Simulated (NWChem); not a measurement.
System: AlH4SCl; SMILES of its parts S.[AlH2][Cl]

The following NWChem deck was run.

```
start job
memory heap 200 mb stack 900 mb global 1100 mb
geometry units angstroms noautoz
  Al    -1.065640    -0.278980     0.001889
  H     -1.777816    -0.041330     1.412425
  H     -1.782427    -0.043400    -1.406640
  Cl     0.584336    -1.668088     0.000204
  S      0.355477     1.877123    -0.002075
  H      1.202666     1.446678     0.976911
  H      1.199132     1.445445    -0.983571
end
basis spherical
  Al library cc-pvdz
  H library cc-pvdz
  Cl library cc-pvdz
  S library cc-pvdz
end
dft
  xc b3lyp
  iterations 150
  mulliken
end
task dft energy
```

Structure relaxed at the PBE-D3(BJ)/def2-SVP level. B3LYP is NWChem's, with the RPA form of VWN correlation.

Q: Predict the main results of this run. (B3LYP/cc-pVDZ.) Quantities: basis functions; energy (Ha); highest occupied level (eV); orbital gap (eV); dipole (D).

A: 
- number of basis functions: 74
- energy (Ha): -1103.35
- highest occupied level (eV): -7.60
- orbital gap (eV): 6.83
- dipole (D): 3.79
